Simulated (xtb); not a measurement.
C₄H₉NO (SMILES CC(=O)N(C)C), singlet, at a GFN2-xTB geometry; GFN2-xTB in xtb.

A correct input:

The xtb input:
```
$ xtb mol.xyz --gfn 2 --chrg 0 --uhf 0 --json

# file mol.xyz
15

C     -1.67732196    -0.50074772    -0.65125544
N     -0.57422778    -0.00792134     0.14175086
C     -0.86869143     0.33280828     1.51208061
C      0.67424499    -0.00386145    -0.38905005
C      1.78455202     0.44966916     0.53412904
O      0.88585823    -0.33651426    -1.53961564
H     -2.44944444     0.26546260    -0.74932265
H     -1.29193779    -0.75297076    -1.63723256
H     -2.11223673    -1.39244003    -0.19336541
H     -0.34513720     1.23939610     1.81400081
H     -0.59346284    -0.47578459     2.19769932
H     -1.93881019     0.51078421     1.60496050
H      2.72960926     0.32720761     0.01256754
H      1.66052237     1.49927813     0.79283406
H      1.79692460    -0.14057928     1.44710246
```

It converges to -20.15427 Eh.

Edit:
```diff
-$ xtb mol.xyz --gfn 2 --chrg 0 --uhf 0 --json
+$ xtb mol.xyz --gfn 2 --chrg 0 --uhf 0 --alpb tfh --json
```

Problem. What happens when this is run?

Solution. The solvent name is misspelt. The program stops before any SCF cycle: `-1- solv_model_loadInternalParam: solvent: 'tfh' is not parametrized`.

Edit:
```diff
-$ xtb mol.xyz --gfn 2 --chrg 0 --uhf 0 --json
+$ xtb mol.xyz --gfn 2 --chrg 0 --uhf 1 --json
```

Problem. What happens when this is run?

Solution. --uhf was given the multiplicity, not the number of unpaired electrons. The program accepts it and gives the same energy as the correct input, -20.15427 Eh, so here the slip does no harm.

Edit:
```diff
-H     -0.34513720     1.23939610     1.81400081
+Hh    -0.34513720    1.23939610    1.81400081
```

Problem. What does the program do after this edit?

Solution. The element symbol of atom 10 was typed as Hh. The program stops before any SCF cycle: `-1- Error: Cannot map symbol to atomic number`.

Edit:
```diff
 # file mol.xyz
-15
+14
```

Problem. What does the program do after this edit?

Solution. The first line of the XYZ file counts one atom too few. The run ends without an error, but with the wrong result: -19.54836 Eh against -20.15427 Eh for the correct input (380.2 kcal/mol). Signs: gap 4.46 eV in place of 5.09 eV; gradient norm 0.064 Eh/bohr in place of 0.000 Eh/bohr.
